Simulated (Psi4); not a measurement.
CH$_{5}$AlOS (SMILES C[O][AlH][SH]), singlet, geometry from GFN2-xTB (such geometries of metal compounds can be far from the true shape).

Here is a job for Psi4.
```
memory 2 GB

molecule mol {
0 1
  Al   -0.098732   -0.240398    0.669891
  H    -0.312539   -0.910792    2.014394
  O    -0.014464   -1.206805   -0.652905
  C     0.047537   -2.079841   -1.747747
  H     0.107354   -1.507885   -2.675494
  H     0.929834   -2.717182   -1.661904
  H    -0.845465   -2.707543   -1.770196
  S     0.081667    1.941356    0.575116
  H    -0.071847    2.040360    1.892484
}

set basis def2-svpd
set reference rhf
set freeze_core true

energy('mp2')
print_variables()
```

### Question
Give the nuclear repulsion energy at the level MP2/def2-SVPD run with Psi4 1.11.

### Answer
194.0345 Eh

### Question
Estimate the total energy that MP2/def2-SVPD returns for this input.

### Answer
-755.4489 Eh

### Question
Predict the number of basis functions from MP2/def2-SVPD.

### Answer
134

### Question
Give the MP2 correlation energy at the level MP2/def2-SVPD.

### Answer
-0.5485 Eh
